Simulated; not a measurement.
Values are calculated unless marked as measured or tabulated.
Coulomb parameter of the 6d shell of the seaborgium ion Sg+ in the model configuration [Rn] 5f14 6d3.5 7s1.5, as a second difference U = [E(n + 0.25) + E(n - 0.25) - 2 E(n)] / (0.25)^2 with all orbitals relaxed. "Bare": the charge of the atom changes with n. "Screened": the 7s shell takes up the change at fixed total charge, which measures U(6d,6d) + U(7s,7s) - 2 U(6d,7s). Level of theory: scalar-relativistic Kohn-Sham, r2SCAN, spin-unpolarised, spherical densities, finite nucleus; meta-GGA in the generalised Kohn-Sham scheme; Fermi nuclear charge, rms radius 5.97 fm (estimated from 0.836 A^(1/3) + 0.57 fm) (a radial shooting solver on a logarithmic mesh with Libxc functionals). Estimate both.

Answer. U(bare) = 8.765 eV, U(screened by 7s) = 0.136 eV, against the Slater integral F0(6d,6d) = 11.362 eV with frozen orbitals.

Run times: 5 timed runs behind this took 0.13 to 0.14 s of wall time each (median 0.13 s), on one thread (processor not recorded).
